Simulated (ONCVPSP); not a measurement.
# Pseudopotential generation for Es: ONCV, PBE, scalar-relativistic.

Input for ONCVPSP 4.0.1:

```
# ATOM AND REFERENCE CONFIGURATION
# atsym  z   nc   nv     iexc    psfile
  Es 99.00   13    3        4      upf
#
#   n    l    f
    1    0    2.00
    2    0    2.00
    2    1    6.00
    3    0    2.00
    3    1    6.00
    3    2   10.00
    4    0    2.00
    4    1    6.00
    4    2   10.00
    4    3   14.00
    5    0    2.00
    5    1    6.00
    5    2   10.00
    5    3   11.00
    6    0    2.00
    6    1    6.00
#
# PSEUDOPOTENTIAL AND OPTIMIZATION
# lmax
    3
#
#   l,   rc,      ep,       ncon, nbas, qcut
    0    1.95    0.00    3    6    6.40
    1    2.55    0.00    3    8    4.70
    2    2.05    0.47    4    9    5.10
    3    1.40    0.00    4    9   10.00
#
# LOCAL POTENTIAL
# lloc, lpopt,  rc(5),   dvloc0
    4    5    1.30    0.00
#
# VANDERBILT-KLEINMAN-BYLANDER PROJECTORs
# l, nproj, debl
    0    2    2.60
    1    1    1.70
    2    2    0.90
    3    2    2.70
#
# MODEL CORE CHARGE
# icmod, fcfact, rcfact
    3    1.75    1.15
#
# LOG DERIVATIVE ANALYSIS
# epsh1, epsh2, depsh
   -4.00    5.00    0.02
#
# OUTPUT GRID
# rlmax, drl
    6.00    0.01
#
# TEST CONFIGURATIONS
# ncnf
    4
# nvcnf
#   n    l    f
    4
    5    3   11.00
    6    0    2.00
    6    1    6.00
    7    0    2.00
#
    4
    5    3   11.00
    6    0    2.00
    6    1    6.00
    7    0    1.00
#
    3
    5    3   10.00
    6    0    2.00
    6    1    6.00
#
    5
    5    3   11.00
    6    0    2.00
    6    1    6.00
    6    2    1.00
    7    0    1.00
#
```

Command:

```bash
oncvpsp.x < Es.dat > Es.out
```

The program printed (shortened: citation, most of the input echo, consistency checks and plot data are left out):

```
ONCVPSP  (Optimized Norm-Conservinng Vanderbilt PSeudopotential)
scalar-relativistic version 4.0.1

#   n    l    f        energy (Ha)
    1    0    2.00    -5.1225082E+03
    2    0    2.00    -9.8612352E+02
    2    1    6.00    -7.9434832E+02
    3    0    2.00    -2.5503549E+02
    3    1    6.00    -2.0276434E+02
    3    2   10.00    -1.6289239E+02
    4    0    2.00    -6.8036371E+01
    4    1    6.00    -5.1040542E+01
    4    2   10.00    -3.5853074E+01
    4    3   14.00    -2.0395265E+01
    5    0    2.00    -1.5952546E+01
    5    1    6.00    -1.0530966E+01
    5    2   10.00    -5.3634246E+00
    5    3   11.00    -6.9914656E-01
    6    0    2.00    -2.6743343E+00
    6    1    6.00    -1.4351767E+00

Reference configufation results
  iterations    29
  all-electron total energy (Ha)   -3.38303202D+04

Begin loop to  construct optimized pseudo wave functions
and semi-local pseudopoentials for all angular momenta

WARNING wellstate: moderately localized bound state found for n= 7 l=  0
WARNING scattering state with energy  0.05000000
WARNING will be used for the first projector

   Wellstate for l =  0  n =  8
     eigenvalue =   0.0500
     asymptotic potential =   0.5500
     half-point radius =  5.4339

Calculating optimized projector #   1

 for l=   0

    Fraction of norm inside rc  0.937971
    Optimizing pswf for qcut=   6.40 a_B^-1,  ecut=  20.48 Ha
    Residual kinetic energy error=  4.88D-06 Ha

    Energy error per electron        Cutoff
         Ha          eV             Ha
         0.01000     0.27211       11.22
         0.00100     0.02721       14.46
         0.00010     0.00272       16.92
         0.00001     0.00027       19.95

Calculating optimized projector #   2

 for l=   0

    Fraction of norm inside rc  0.056800
    Optimizing pswf for qcut=   6.40 a_B^-1,  ecut=  20.48 Ha
    Residual kinetic energy error=  2.02D-06 Ha

    Energy error per electron        Cutoff
         Ha          eV             Ha
         0.01000     0.27211        9.34
         0.00100     0.02721       13.49
         0.00010     0.00272       16.46
         0.00001     0.00027       19.10

Calculating optimized projector #   1

 for l=   1

    Fraction of norm inside rc  0.939746
    Optimizing pswf for qcut=   4.69 a_B^-1,  ecut=  11.01 Ha
    Residual kinetic energy error=  1.53D-07 Ha

    Energy error per electron        Cutoff
         Ha          eV             Ha
         0.01000     0.27211        4.99
         0.00100     0.02721        6.56
         0.00010     0.00272        7.92
         0.00001     0.00027        8.87

WARNING wellstate: moderately localized bound state found for n= 6 l=  2
WARNING scattering state with energy  0.05000000
WARNING will be used for the first projector

   Wellstate for l =  2  n =  7
     eigenvalue =   0.0500
     asymptotic potential =   0.5500
     half-point radius =  5.5568

   Wellstate for l =  2  n =  8
     eigenvalue =   0.9500
     asymptotic potential =   1.4500
     half-point radius =  4.9867

Calculating optimized projector #   1

 for l=   2

    Fraction of norm inside rc  0.145682
    Optimizing pswf for qcut=   5.10 a_B^-1,  ecut=  13.01 Ha
    Residual kinetic energy error=  3.56D-05 Ha

    Energy error per electron        Cutoff
         Ha          eV             Ha
         0.01000     0.27211        4.54
         0.00100     0.02721        6.13
         0.00010     0.00272       10.36
         0.00001     0.00027       33.72

Calculating optimized projector #   2

 for l=   2

    Fraction of norm inside rc  0.099491
    Optimizing pswf for qcut=   5.10 a_B^-1,  ecut=  13.01 Ha
    Residual kinetic energy error=  7.07D-05 Ha

    Energy error per electron        Cutoff
         Ha          eV             Ha
         0.01000     0.27211        5.10
         0.00100     0.02721        6.84
         0.00010     0.00272       12.25
         0.00001     0.00027       29.86

   Wellstate for l =  3  n =  7
     eigenvalue =   2.0009
     asymptotic potential =   2.5009
     half-point radius =  3.2539

Calculating optimized projector #   1

 for l=   3

    Fraction of norm inside rc  0.756518
    Optimizing pswf for qcut=   9.99 a_B^-1,  ecut=  49.94 Ha
    Residual kinetic energy error=  6.13D-04 Ha

    Energy error per electron        Cutoff
         Ha          eV             Ha
         0.01000     0.27211       41.61
         0.00100     0.02721       48.49
         0.00010     0.00272      146.20
         0.00001     0.00027      185.93

Calculating optimized projector #   2

 for l=   3

    Fraction of norm inside rc  0.052451
    Optimizing pswf for qcut=   9.99 a_B^-1,  ecut=  49.94 Ha
    Residual kinetic energy error=  4.85D-04 Ha

    Energy error per electron        Cutoff
         Ha          eV             Ha
         0.01000     0.27211       39.56
         0.00100     0.02721       47.63
         0.00010     0.00272       71.50
         0.00001     0.00027      189.82

Construct Vanderbilt / Kleinmman-Bylander projectors

B matrix Hermiticity error, ll=   0
   1   2   -3.1880E-04

  Orthonormal projector coefficients  1.2634E+01  1.5825E+00

B matrix Hermiticity error, ll=   2
   1   2    4.4638E-05

  Orthonormal projector coefficients  6.1363E+00  6.5536E-01

B matrix Hermiticity error, ll=   3
   1   2   -4.8276E-04

  Orthonormal projector coefficients -6.7972E+00 -2.7010E+00

Model core correction analysis
  based on d2Exc/dn_idn_j

d2excae - all-electron derivatives

   -1.536918D-02   -1.458403D-02   -1.084841D-02
   -1.458391D-02   -2.148432D-02   -1.692713D-02
   -1.084824D-02   -1.692705D-02   -1.996490D-02

d2excps - pseudofunction derivatives with no core correction

   -2.598132D-02   -2.168116D-02   -1.528657D-02
   -2.168122D-02   -2.279500D-02   -1.804474D-02
   -1.528652D-02   -1.804471D-02   -1.922702D-02

rms 2nd derivative error    5.349090E-03

rmatch, rhocmatch    0.9046   21.3997

Teter function model core charge with specified parameters

d2excps - pseudofunction derivatives with core correction

   -2.329074D-02   -2.000319D-02   -1.455624D-02
   -2.000312D-02   -2.182294D-02   -1.758330D-02
   -1.455615D-02   -1.758328D-02   -1.904394D-02

rms 2nd derivative error    4.093449E-03

Pseudoatom total energy -142.936313

Diagnostic tests using Vanderbilt-Kleinman-Bylander pseudopotentials
  1 or more projectors used as specified by nproj input data

   l    rcore       rmatch      e in        delta e   norm test  slope test

   0   1.9570023   2.0164211  -2.6743343  -0.0000012   1.0001271   1.0001209
   0   1.9570023   2.0164211   0.0500000   0.0000520   1.0002183   1.0002183

   1   2.5615360   2.6393098  -1.4351767   0.0000023   1.0000026   1.0000042

   2   2.0529349   2.1152665   0.0500000   0.0000051   1.0001533   1.0001533
   2   2.0529349   2.1152665   0.9500000   0.0000020   1.0002677   1.0002677

   3   1.4083234   1.4510832  -0.6991466  -0.0000009   1.0002549   1.0002431
   3   1.4083234   1.4510832   2.0008534   0.0000658   1.0005546   1.0005546

 Testing for bound ghosts
   n   l    E NL Schr. Eq   E Basis Diag.   E Cutoff

   1   0       -2.674336       -2.674335     33.61

   2   1       -1.435174       -1.435172     34.20

   3   2       -0.480434       -0.474159    105.39

   4   3       -0.699147       -0.697267    248.97

 Testing for highly-localized positive-energy ghosts
       l    <radius>/rc     E Basis Diag.   E Cutoff

       0        0.179965       -1.681742     33.61  WARNING - GHOST(+)

       1        0.335918       -0.674157     34.20  WARNING - GHOST(+)

Test configuration 0

   n   l     f        eae           eps        diff
   1   0  2.0000-5122.50818889
   2   0  2.0000 -986.12352127
   2   1  6.0000 -794.34831960
   3   0  2.0000 -255.03548598
   3   1  6.0000 -202.76433851
   3   2 10.0000 -162.89238817
   4   0  2.0000  -68.03637061
   4   1  6.0000  -51.04054202
   4   2 10.0000  -35.85307439
   4   3 14.0000  -20.39526464
   5   0  2.0000  -15.95254593
   5   1  6.0000  -10.53096650
   5   2 10.0000   -5.36342455
   5   3 11.0000   -0.69914656   -0.69914742   -8.60D-07
   6   0  2.0000   -2.67433431   -2.67433550   -1.19D-06
   6   1  6.0000   -1.43517667   -1.43517437    2.30D-06

    Total energies and differences
      AE_ref= -3.38303202D+04  AE_tst= -3.38303202D+04  dif=  0.00D+00
      PS_ref= -1.42936313D+02  PS_tst= -1.42936313D+02  dif= -6.03D-12
      PSP excitation error=  6.03D-12

Test configuration 1

   n   l     f        eae           eps        diff
   1   0  2.0000-5121.97361717
   2   0  2.0000 -985.59135241
   2   1  6.0000 -793.81612780
   3   0  2.0000 -254.50536421
   3   1  6.0000 -202.23423365
   3   2 10.0000 -162.36223196
   4   0  2.0000  -67.50596161
   4   1  6.0000  -50.51009204
   4   2 10.0000  -35.32264959
   4   3 14.0000  -19.86505281
   5   0  2.0000  -15.42192796
   5   1  6.0000   -9.99986697
   5   2 10.0000   -4.83148706
   5   3 11.0000   -0.16644394   -0.16599460    4.49D-04
   6   0  2.0000   -2.13750386   -2.13772153   -2.18D-04
   6   1  6.0000   -0.90136860   -0.90201016   -6.42D-04
   7   0  2.0000   -0.14731087   -0.14735039   -3.95D-05

    Total energies and differences
      AE_ref= -3.38303202D+04  AE_tst= -3.38310237D+04  dif= -7.04D-01
      PS_ref= -1.42936313D+02  PS_tst= -1.43640403D+02  dif= -7.04D-01
      PSP excitation error=  5.88D-04

Test configuration 2

   n   l     f        eae           eps        diff
   1   0  2.0000-5122.22116131
   2   0  2.0000 -985.83797903
   2   1  6.0000 -794.06276565
   3   0  2.0000 -254.75119408
   3   1  6.0000 -202.48005763
   3   2 10.0000 -162.60807591
   4   0  2.0000  -67.75191116
   4   1  6.0000  -50.75606012
   4   2 10.0000  -35.56860915
   4   3 14.0000  -20.11092834
   5   0  2.0000  -15.66798689
   5   1  6.0000  -10.24613026
   5   2 10.0000   -5.07811278
   5   3 11.0000   -0.41365368   -0.41350077    1.53D-04
   6   0  2.0000   -2.38642597   -2.38663464   -2.09D-04
   6   1  6.0000   -1.14971590   -1.15014357   -4.28D-04
   7   0  1.0000   -0.34764370   -0.34768924   -4.55D-05

    Total energies and differences
      AE_ref= -3.38303202D+04  AE_tst= -3.38307789D+04  dif= -4.59D-01
      PS_ref= -1.42936313D+02  PS_tst= -1.43395277D+02  dif= -4.59D-01
      PSP excitation error=  3.56D-04

Test configuration 3

   n   l     f        eae           eps        diff
   1   0  2.0000-5123.08986087
   2   0  2.0000 -986.71412263
   2   1  6.0000 -794.93854623
   3   0  2.0000 -255.63530419
   3   1  6.0000 -203.36417527
   3   2 10.0000 -163.49198236
   4   0  2.0000  -68.63464981
   4   1  6.0000  -51.63843888
   4   2 10.0000  -36.45097380
   4   3 14.0000  -20.99417731
   5   0  2.0000  -16.54781622
   5   1  6.0000  -11.12250480
   5   2 10.0000   -5.94749889
   5   3 10.0000   -1.24461561   -1.22563042    1.90D-02
   6   0  2.0000   -3.20305734   -3.19326205    9.80D-03
   6   1  6.0000   -1.92028736   -1.91836773    1.92D-03

    Total energies and differences
      AE_ref= -3.38303202D+04  AE_tst= -3.38293520D+04  dif=  9.68D-01
      PS_ref= -1.42936313D+02  PS_tst= -1.41977927D+02  dif=  9.58D-01
      PSP excitation error=  9.89D-03

Test configuration 4

psatom: WARNING lschvkbb convergence error n,l,iter=   3   2  48
ea(ii),et,emin,emax -6.333264E-02 -5.699937E-02 -5.699937E-02 -5.699937E-02
run_config: WARNING for fully non-local PS atom, stg. 2
 WARNING no output for configuration 5
```

Note: ghosts flagged at negative energy: s at -45.8 eV, p at -18.3 eV; no localised positive-energy state flagged. A true bound ghost makes a file unfit for plane-wave use.

The run took about 4.5 s on one core of a shared server CPU.
